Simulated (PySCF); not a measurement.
The aim was a calculation of C₄H₁₁Ge (SMILES [CH2]C(C)[CH2][GeH3]), doublet, geometry from GFN2-xTB with M06/3-21G run with PySCF.

Here is a job for PySCF.
```python
from pyscf import gto, scf, dft

mol = gto.M(
    atom='''
C    -2.64509331   -0.82276541   -0.81047347
C    -1.42095029   -0.01714804   -0.67035448
C    -1.68742994    1.30634504    0.03801803
C    -0.36712574   -0.84309364    0.10748349
Ge    1.38766062    0.04858949    0.28047059
H    -3.42863532   -0.74836609   -0.08099224
H    -2.68584290   -1.62846416   -1.51839678
H    -0.99803285    0.18557672   -1.66427522
H    -2.44732141    1.87474809   -0.49348440
H    -2.03392437    1.12874667    1.05412618
H    -0.77504129    1.90166158    0.08030528
H    -0.75677919   -1.07860124    1.09974964
H    -0.21655203   -1.79553859   -0.40591313
H     1.42513809    1.07730803    1.36588330
H     2.46336539   -0.94465778    0.59334479
H     1.77208197    0.73269508   -0.99344755
''',
    basis='3-21g',
    spin=3,
    verbose=4,
)

mf = dft.UKS(mol)
mf.xc = 'm06'
mf.kernel()
mf.analyze()
```

Output, abridged:

```
PySCF version 2.14.0

[INPUT] verbose = 4
[INPUT] num. atoms = 16
[INPUT] num. electrons = 67
[INPUT] charge = 0
[INPUT] spin (= nelec alpha-beta = 2S) = 3
[INPUT] symmetry False subgroup None
[INPUT] Mole.unit = angstrom
[INPUT] Symbol           X                Y                Z      unit          X                Y                Z       unit  Magmom
[...]
nuclear repulsion = 347.575977191733
number of shells = 52
number of NR pGTOs = 147
number of NR cGTOs = 80
basis = 3-21g
ecp = {}

******** <class 'pyscf.dft.uks.UKS'> ********
method = UKS
initial guess = minao
damping factor = 0
level_shift factor = 0
DIIS = <class 'pyscf.scf.diis.CDIIS'>
diis_start_cycle = 1
diis_space = 8
diis_damp = 0
SCF conv_tol = 1e-09
SCF conv_tol_grad = None
SCF max_cycles = 50
direct_scf = True
direct_scf_tol = 1e-13
number electrons alpha = 35  beta = 32
XC library pyscf.dft.libxc version 7.1.2
    S. Lehtola, C. Steigemann, M. J. T. Oliveira, and M. A. L. Marques,  SoftwareX 7, 1–5 (2018)
XC functionals = m06
    Y. Zhao and D. G. Truhlar,  Theor. Chem. Acc. 120, 215 (2008)
    Y. Zhao and D. G. Truhlar,  Theor. Chem. Acc. 120, 215 (2008)
radial grids:
    Treutler-Ahlrichs [JCP 102, 346 (1995); DOI:10.1063/1.469408] (M4) radial grids

becke partition: Becke, JCP 88, 2547 (1988); DOI:10.1063/1.454033
pruning grids: <function nwchem_prune>
grids dens level: 3
symmetrized grids: False
atomic radii adjust function: <function treutler_atomic_radii_adjust>
small_rho_cutoff = 0
Set gradient conv threshold to 3.16228e-05
tot grids = 185000
init E= -2223.26311944495

cycle= 1 E= -2224.57798558488  delta_E= -1.31  |g|= 0.187  |ddm|= 4.27

cycle= 2 E= -2224.59067077216  delta_E= -0.0127  |g|= 0.177  |ddm|= 0.732

cycle= 3 E= -2224.6080460865  delta_E= -0.0174  |g|= 0.033  |ddm|= 0.512

cycle= 4 E= -2224.60941468515  delta_E= -0.00137  |g|= 0.0223  |ddm|= 0.195

cycle= 5 E= -2224.60997888514  delta_E= -0.000564  |g|= 0.00766  |ddm|= 0.17

cycle= 6 E= -2224.61010855329  delta_E= -0.00013  |g|= 0.00256  |ddm|= 0.0721

cycle= 7 E= -2224.61013961518  delta_E= -3.11e-05  |g|= 0.00129  |ddm|= 0.0632

cycle= 8 E= -2224.61014534795  delta_E= -5.73e-06  |g|= 0.000528  |ddm|= 0.024

cycle= 9 E= -2224.61014759047  delta_E= -2.24e-06  |g|= 0.000238  |ddm|= 0.02

cycle= 10 E= -2224.61014793705  delta_E= -3.47e-07  |g|= 0.000106  |ddm|= 0.00724

cycle= 11 E= -2224.61014801523  delta_E= -7.82e-08  |g|= 5.91e-05  |ddm|= 0.00387

[...]
converged SCF energy = -2224.61014802827  <S^2> = 3.7618045  2S+1 = 4.0058979
Total Energy =                       -2224.610148028271396
[...]
spin_pop of  7 H 1s        0.03696
spin_pop of  7 H 2s        0.00280
spin_pop of  8 H 1s        0.00118
spin_pop of  8 H 2s        0.00060
spin_pop of  9 H 1s       -0.00161
spin_pop of  9 H 2s        0.00073
spin_pop of  10 H 1s        0.00319
spin_pop of  10 H 2s        0.00163
spin_pop of  11 H 1s       -0.00505
spin_pop of  11 H 2s        0.00322
spin_pop of  12 H 1s       -0.00542
spin_pop of  12 H 2s        0.00363
spin_pop of  13 H 1s        0.01510
spin_pop of  13 H 2s        0.00064
spin_pop of  14 H 1s        0.01258
spin_pop of  14 H 2s        0.00109
spin_pop of  15 H 1s        0.01840
spin_pop of  15 H 2s        0.00050
 ** Mulliken Spin Density (per atom)  **
spin density of  0 C =      1.10019
spin density of  1 C =     -0.04045
spin density of  2 C =      0.03307
spin density of  3 C =      0.96872
spin density of  4 Ge =      0.92959
spin density of  5 H =     -0.03967
spin density of  6 H =     -0.04162
spin density of  7 H =      0.03977
spin density of  8 H =      0.00178
spin density of  9 H =     -0.00089
spin density of  10 H =      0.00483
spin density of  11 H =     -0.00183
spin density of  12 H =     -0.00180
spin density of  13 H =      0.01574
spin density of  14 H =      0.01367
spin density of  15 H =      0.01890
 ** Mulliken pop alpha/beta on meta-lowdin orthogonal AOs **
 ** Mulliken pop       alpha | beta **
In total            35.00000 | 32.00000
 ** Mulliken atomic charges   ( Nelec_alpha | Nelec_beta ) **
charge of  0C =     -0.20241  (     3.65130      2.55111 )
charge of  1C =     -0.06343  (     3.01149      3.05194 )
charge of  2C =     -0.29756  (     3.16531      3.13225 )
charge of  3C =     -0.32361  (     3.64617      2.67745 )
charge of  4Ge =      0.05647  (    16.43656     15.50697 )
charge of  5H =      0.11207  (     0.42413      0.46380 )
charge of  6H =      0.11023  (     0.42408      0.46570 )
charge of  7H =      0.11595  (     0.46191      0.42214 )
charge of  8H =      0.10463  (     0.44857      0.44679 )
charge of  9H =      0.09957  (     0.44977      0.45066 )
charge of  10H =      0.10809  (     0.44837      0.44354 )
charge of  11H =      0.12931  (     0.43443      0.43626 )
charge of  12H =      0.12645  (     0.43588      0.43767 )
charge of  13H =     -0.02521  (     0.52047      0.50473 )
charge of  14H =     -0.02642  (     0.52004      0.50638 )
charge of  15H =     -0.02413  (     0.52152      0.50262 )
Dipole moment(X, Y, Z, Debye): -3.71206, -1.29694, -0.44799
```

Q: Diagnose this run.

A: The spin was typed as 3, another state of the same parity. The run ends without an error, but with the wrong result: -2224.61015 Eh against -2224.90463 Eh for the correct input (184.8 kcal/mol). Signs: electrons (alpha, beta) 35, 32 in place of 34, 33; <S^2> 3.76 in place of 0.76. Mend: spin=1.
```diff
     basis='3-21g',
-    spin=3,
+    spin=1,
 )
```
